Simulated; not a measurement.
Calculated with an electronic-structure code (gas phase, PBE0-D4/def2-TZVP geometries, no zero-point term in ΔE). CBS: MP2 limit from def2 TZ/QZ plus the TZ coupled-cluster correction, frozen cores. This one scheme is used for every species. Functionals use def2-TZVPP. HSE06 is defined as in plane-wave codes. Each species was taken in one conformer, which may not be the lowest.

`F[SiH2]C(F)Cl` + `C#CO` → `C#CO[SiH2]F` + `FCCl`  (ligand exchange at the Si–C bond)

```json
{"level": "BLYP-D4", "ΔE (kJ/mol)": "-119.7", "difference from CCSD(T)/CBS": "7.9"}
{"level": "B97M-V", "ΔE (kJ/mol)": "-128.7", "difference from CCSD(T)/CBS": "-1.1"}
{"level": "HSE06-D4", "ΔE (kJ/mol)": "-118.6", "difference from CCSD(T)/CBS": "9.0"}
{"level": "B2PLYP", "ΔE (kJ/mol)": "-131.2", "difference from CCSD(T)/CBS": "-3.6"}
{"level": "PBE-QIDH", "ΔE (kJ/mol)": "-128.4", "difference from CCSD(T)/CBS": "-0.8"}
{"level": "BLYP", "ΔE (kJ/mol)": "-123.2", "difference from CCSD(T)/CBS": "4.4"}
{"level": "BHLYP", "ΔE (kJ/mol)": "-136.8", "difference from CCSD(T)/CBS": "-9.2"}
{"level": "CAM-B3LYP", "ΔE (kJ/mol)": "-130.5", "difference from CCSD(T)/CBS": "-2.9"}
{"level": "LC-ωPBE", "ΔE (kJ/mol)": "-122.0", "difference from CCSD(T)/CBS": "5.6"}
{"level": "CCSD/def2-SVP", "ΔE (kJ/mol)": "-118.1", "difference from CCSD(T)/CBS": "9.5"}
{"level": "CCSD(T)/def2-SVP", "ΔE (kJ/mol)": "-116.2", "difference from CCSD(T)/CBS": "11.4"}
{"level": "CCSD/def2-TZVPP", "ΔE (kJ/mol)": "-131.7", "difference from CCSD(T)/CBS": "-4.1"}
{"level": "SCS-MP2/def2-QZVPP", "ΔE (kJ/mol)": "-135.0", "difference from CCSD(T)/CBS": "-7.4"}
{"level": "HF/CBS(def2)", "ΔE (kJ/mol)": "-150.2", "difference from CCSD(T)/CBS": "-22.6"}
{"level": "MP2/CBS(def2)", "ΔE (kJ/mol)": "-131.8", "difference from CCSD(T)/CBS": "-4.2"}
{"level": "CCSD/CBS(def2)", "ΔE (kJ/mol)": "-130.3", "difference from CCSD(T)/CBS": "-2.7"}
{"level": "CCSD(T)/CBS", "ΔE (kJ/mol)": "-127.6", "difference from CCSD(T)/CBS": "0"}
```

Question: What do rigid-rotor, harmonic-oscillator terms from PBE0-D4/def2-TZVP frequencies (298.15 K, 1 bar) make of the CCSD(T)/CBS value? (Best estimate.)

Answer: The calculation gave: ΔZPE = +5.1 kJ/mol, ΔH = -123.8 kJ/mol, ΔS = 8 J/(mol·K), ΔG = -126.3 kJ/mol. Modes under 50 cm⁻¹ make the entropy rough.

Largest T1 diagnostic among the species: 0.013.

From BLYP to BHLYP (50 % exact exchange), in def2-TZVPP and without D4, ΔE moves by −13.6 kJ/mol. In def2-TZVPP, CCSD(T) changes the Hartree–Fock value by +19.0 kJ/mol (the triples alone add +2.7 kJ/mol) and MP2 changes it by +14.7 kJ/mol. Leaving LDA and LC-ωPBE aside and taking each functional with its dispersion term where it has one, the values, not all of them listed here, spread over 23.6 kJ/mol, from BHLYP-D4 to revPBE-D4.

CCSD(T)/CBS has its own doubt, a few kJ/mol and more with outer-core shells, so smaller differences from it don't rank the levels.

Wall times of runs on species here (5 to 8 atoms): BLYP-D4/def2-TZVPP single point (4 runs), 0.4 to 10 s each; PBE-D4/def2-TZVPP single point (4 runs), 0.5 to 14 s each; BHLYP-D4/def2-TZVPP single point (4 runs), 0.55 to 16 s each; B97M-V/def2-TZVPP single point (4 runs), 1.4 to 23 s each; MP2/def2-QZVPP single point (2 runs), 14 to 58 s each; PBE0-D4/def2-TZVP vibrational analysis (4 runs), 9.5 s to 4.3 min each. They ran on 2 to 4 threads of various Arm Neoverse and Intel Xeon processors (where recorded). Some hosts were shared, and the program was a development build.
